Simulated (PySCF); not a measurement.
Excitations are Tamm–Dancoff values on a coarser integration grid. The basis has no diffuse functions, so Rydberg states are missing or too high.

# C2H5NSi (charge 0, multiplicity 1)

Computed with M06-2X/def2-TZVP // B3LYP-D3(BJ)/def2-TZVP (PySCF 2.14.0). In this run the bonds changed from the drawn structure N[C@@H]1C=[SiH]1.

```
Property                                                            Value
-------------------------------------------  ----------------------------
HOMO                                                             -6.73 eV
dipole moment                                                      4.75 D
LUMO                                                             -0.94 eV
HOMO–LUMO gap                                                     5.79 eV
S1 excitation (TDA)                                               2.75 eV
S1 oscillator strength                                              0.023
brightest of the four lowest singlets (TDA)                       4.83 eV
T1 excitation (TDA)                                               1.72 eV
S1–T1 gap (TDA)                                                   1.03 eV
vertical ionisation energy (Delta-SCF)                            7.80 eV
total energy                                                 -423.3726 Ha
cost                                         very roughly 21 core-minutes
```

Bonds (Å): N1–C2 1.349, N1–H5 1.003, N1–H6 1.006, C2–C3 1.364, C2–H7 1.087, C3–Si4 1.835, C3–H8 1.089, Si4–H9 1.528. Bond angles (°): C2–N1–H5 121.4, C2–N1–H6 120.7, H5–N1–H6 117.9, N1–C2–C3 127.0, N1–C2–H7 113.7, C3–C2–H7 119.3, C2–C3–Si4 117.9, C2–C3–H8 117.0, Si4–C3–H8 125.1, C3–Si4–H9 96.2.
Charge 0, spin multiplicity 1.
